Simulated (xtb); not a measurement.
C5H9O (SMILES [CH2]CCC(C)=O), doublet, at a GFN2-xTB geometry, atoms displaced at random by about 0.06 Å a coordinate; GFN2-xTB run with xtb.

This input is right and runs as meant.

xtb was given this input:
```
$ xtb mol.xyz --gfn 2 --chrg 0 --uhf 1 --opt --json

# file mol.xyz
15

C      2.62063348    -0.33567158    -0.20456775
C      1.36443231     0.03934178    -0.54627422
C      0.37513350    -0.20835324     0.63302376
C     -1.06736627     0.30977889     0.26356858
C     -1.99252055    -0.77424548    -0.38460152
O     -1.21093542     1.47419499     0.29464023
H      3.27804939     0.13304276     0.42635580
H      2.88467814    -1.64639245    -0.23186750
H      0.95129175    -0.59212135    -1.44933976
H      1.29587233     1.00838780    -0.72018814
H      0.20967214    -1.23560774     0.92543806
H      0.68536964     0.32413839     1.52574129
H     -2.82991429    -0.19578049    -0.79113132
H     -1.47650660    -1.46780916    -1.08309971
H     -2.31569169    -1.33675980     0.44687055
```

It converges to -19.26163 Eh.

Edit:
```diff
-$ xtb mol.xyz --gfn 2 --chrg 0 --uhf 1 --opt --json
+$ xtb mol.xyz --gfn 2 --chrg 0 --uhf 1 --opt --charge=0 --json
```

What does the program do after this edit?

An option is misspelt. The program ignores the option; the run is otherwise unchanged.

Edit:
```diff
-$ xtb mol.xyz --gfn 2 --chrg 0 --uhf 1 --opt --json
+$ xtb mol.xyz --gfn 2 --chrg 0 --uhf 1 --opt --alpb css2 --json
```

What does the program do after this edit?

The solvent name is misspelt. The program stops before any SCF cycle: `-1- solv_model_loadInternalParam: solvent: 'css2' is not parametrized`.

Edit:
```diff
-$ xtb mol.xyz --gfn 2 --chrg 0 --uhf 1 --opt --json
+$ xtb mol.xyz --gfn 3 --chrg 0 --uhf 1 --opt --json
```

What happens when this is run?

--gfn 3 names no method. The program accepts it and gives the same energy as the correct input, -19.26163 Eh, so here the slip does no harm.
